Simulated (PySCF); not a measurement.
## From computed data to an observable: dipole moment from atomic charges

Al(H)(Cl)2(OH2) (AlCl2H3O), SMILES O.[Cl][AlH][Cl] (of its parts, which are bonded in the computed structure), neutral, multiplicity 1. Atoms are numbered in the order given.

```xyz
7

Al    -0.7013    -0.0783     0.0000
H     -2.2517    -0.3282     0.0000
Cl     0.2369     0.5818     1.8048
Cl     0.2369     0.5818    -1.8048
O      0.2162    -1.8372     0.0000
H      0.7925    -1.8693     0.7815
H      0.7925    -1.8693    -0.7815
```
Charge 0, spin multiplicity 1.

Geometry: PBE0-D3(BJ)/def2-SVP.

Charges (e) from PBE/def2-TZVP run with PySCF:

```csv
atom,Mulliken,IAO
Al1,0.399,0.806
H2,-0.106,-0.214
Cl3,-0.294,-0.397
Cl4,-0.294,-0.397
O5,-0.418,-0.596
H6,0.357,0.399
H7,0.357,0.399
```

The dipole moment of the full density is 4.09 D.

Problem. What dipole moment does each set of point charges give, and which comes closer to that of the density?

Solution. 
μ = Σ q r, and 1 e Å = 4.8032 D.
Mulliken: Σ q r = (0.295, -0.905, 0.000) e Å, |μ| = 4.57 D.
IAO: Σ q r = (0.232, -0.852, 0.000) e Å, |μ| = 4.24 D.
IAO comes closer in size. Point charges leave out the atoms' own dipoles (lone pairs, polarised bonds); fits to the potential absorb them, partitions of the density don't.
